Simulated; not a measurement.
## Ligand exchange: C2H4ClF + Si(CH3)(SiH3)Cl2 → CHCl2F + Si(CH3)2(SiH3)Cl

Species: C2H4ClF (1-chloro-1-fluoroethane) `CC(F)Cl`, singlet; Si(CH3)(SiH3)Cl2, singlet; CHCl2F `FC(Cl)Cl`, singlet; Si(CH3)2(SiH3)Cl, singlet. The partners trade CH3 for Cl: C–CH3 and Si–Cl bonds give way to C–Cl and Si–CH3.

Shapes, held fixed at every level: PBE0-D4/def2-TZVP. Programs: an electronic-structure code. Electronic energies: no zero-point or thermal term.

**Question.** Estimate ΔE of this reaction.

**Answer.** The highest level, CCSD(T)/CBS estimate, gives ΔE = +148.6 kJ/mol; the levels span +143.5 to +164.0. The column of differences is taken from that level and isn't an error. No measured value is set beside it here. The CBS estimate extrapolates MP2 from def2-TZVPP and def2-QZVPP and adds CCSD(T) − MP2 in the triple-zeta set, cores frozen.

```json
{"level": "HF/def2-TZVPP", "kind": "Hartree–Fock", "ΔE (kJ/mol)": "+164.0", "less CCSD(T)/CBS estimate": "+15.4"}
{"level": "B3LYP-D4/def2-TZVPP", "kind": "global hybrid", "ΔE (kJ/mol)": "+145.1", "less CCSD(T)/CBS estimate": "-3.5"}
{"level": "PBE0-D4/def2-TZVPP", "kind": "global hybrid", "ΔE (kJ/mol)": "+143.5", "less CCSD(T)/CBS estimate": "-5.1"}
{"level": "wB97M-V/def2-TZVPP", "kind": "range-separated hybrid", "ΔE (kJ/mol)": "+146.1", "less CCSD(T)/CBS estimate": "-2.5"}
{"level": "MP2/def2-TZVPP", "kind": "perturbation theory", "ΔE (kJ/mol)": "+149.6", "less CCSD(T)/CBS estimate": "+1.0"}
{"level": "CCSD(T)/def2-TZVPP", "kind": "coupled cluster or CI", "ΔE (kJ/mol)": "+146.2", "less CCSD(T)/CBS estimate": "-2.4"}
{"level": "CCSD(T)/CBS estimate", "kind": "coupled cluster or CI", "ΔE (kJ/mol)": "+148.6", "less CCSD(T)/CBS estimate": "0.0"}
```

Time and hardware: 19 of the runs behind this (inputs of 5 to 14 atoms) took 1.8 s to 3.5 min of wall time each (median 8.5 s), on 2 to 4 threads of AMD EPYC 7R13 (where recorded), plus one NVIDIA H100 GPU for 4 of the runs. Some hosts and some GPUs were shared, and the program was a development build.
